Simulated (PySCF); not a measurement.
## Static response to an electric field

Species: Au(CO)(SiH3), CH₃AuOSi (singlet state).
Geometry (PBE0-D3(BJ)/def2-SVP, Å), atoms numbered from 1 in this order:
```xyz
7
CH3AuOSi angstrom
Au    -0.0719    0.0174    0.8609
C     -0.2386    0.0921    2.8872
O     -0.3299    0.1419    4.0108
Si     0.1251   -0.0516   -1.5176
H      1.5034    0.3183   -1.9802
H     -0.8231    0.8971   -2.1895
H     -0.1649   -1.4152   -2.0716
```

Level: CAM-B3LYP/def2-SVPD (PySCF), static field, nuclei fixed, core orbitals frozen in the response. The polarisability tensor in these axes (au):

```
x    62.12  -0.14  -4.29
y    -0.14  61.82   1.76
z    -4.29   1.76 113.84
```

Question: Diagonalise the tensor; give its mean and Δα, where Δα² is half the sum of the squared differences of the eigenvalues.

Answer: Principal values 61.76, 61.76 and 114.25 au; mean 79.26 au = 11.75 Å³ = 13.07 × 10⁻⁴⁰ C²·m²/J; Δα = 52.49 au (66 % of the mean).

Question: What is the dipole moment, and where does it point?

Answer: (-0.29, 0.11, 3.48) D, 3.49 D in size, pointing from the negative to the positive side. Measured along this direction, the outermost atoms are H7, H5 and H6 at the negative end and O3 at the positive end.

Question: Find the Langevin capture rate constant for H3+ (3.023 u) meeting this molecule (255.962 u), k = 2.342 × 10⁻⁹ cm³/s × √(α in Å³ / reduced mass in u).

Answer: The reduced mass is 2.99 u, so k = 4.64 × 10⁻⁹ cm³/s. The formula leaves out the permanent dipole, which adds to the capture rate.

Question: How large is μ²/3kT at 350 K beside α?

Answer: In Gaussian units μ²/3kT = 84.02 Å³ against 11.75 Å³, a ratio of 7.15; the Debye molar polarisation (4π/3)N_A(α + μ²/3kT) is 241.6 cm³/mol, leaving out the vibrational part.

Question: Estimate the molar refractivity from the static electronic polarisability.

Answer: Lorentz–Lorenz: R = (4π/3)N_A α = 2.5225 cm³/(mol·Å³) × 11.75 Å³ = 29.6 cm³/mol, in the limit of long wavelengths.

Isolated species at its PBE0-D3(BJ)/def2-SVP geometry, gas phase. Atoms past krypton carry effective core potentials; spin–orbit coupling is left out.

Run time: the TDDFT CAM-B3LYP/def2-SVPD run behind this (7 atoms in its input) took 24 s of wall time on one thread (processor not recorded).
